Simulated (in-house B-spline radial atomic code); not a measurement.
Successive ionisation energies of bohrium; each step leads to the configuration of the next row (after the last: [Xe] 4f14 5d7). Dirac energy differences include first-order Breit, QED and recoil terms. NIST's values go from ground level to ground level; the uncertainty of those that are theory runs from under 0.1 % in few-electron ions to several per cent in heavy many-electron ones. Computed with an all-electron radial atomic-structure program (B-spline basis): Dirac-Hartree-Fock, average of the configuration, finite nuclei.

For ions that NIST doesn't list, the configuration is carried over from the isoelectronic series.

```
  ion           configuration  ionisation energy (eV)  tabulated value (eV)    tabulated kind  computed minus tabulated (eV)  highest orbital  largest mean radius (bohr)
Bh27+  [Xe] 4f14 5d10 5f1 6s1                   677.1                     -                 -                              -            6s1/2                     0.86338
Bh28+      [Xe] 4f14 5d10 5f1                   713.1                     -                 -                              -            5f7/2                     0.65123
Bh29+          [Xe] 4f14 5d10                       ?                     ?  tabulated theory                              ?                ?                           ?
Bh30+           [Xe] 4f14 5d9                       ?                     ?  tabulated theory                              ?                ?                           ?
Bh31+           [Xe] 4f14 5d8                  1021.3                  1008  tabulated theory                           13.3            5d5/2                     0.59027
```

Fill in the row of Bh29+.

ionisation energy (eV): 944.7; tabulated value (eV): 934; computed minus tabulated (eV): 10.7; highest orbital: 5d5/2; largest mean radius (bohr): 0.59891.

Fill in the row of Bh30+.

ionisation energy (eV): 982.8; tabulated value (eV): 969; computed minus tabulated (eV): 13.8; highest orbital: 5d5/2; largest mean radius (bohr): 0.59436.

Where a p, d or f electron is removed, the computed value is a mean over both j, so it misses the tabulated one by a part of the spin-orbit splitting; averaging over terms and missing correlation add to the gap, relatively most at low charge.

Time and hardware: 6 timed runs behind this needed 0.93 to 1.9 s of wall time each (median 1.3 s), on one thread (processor not recorded).
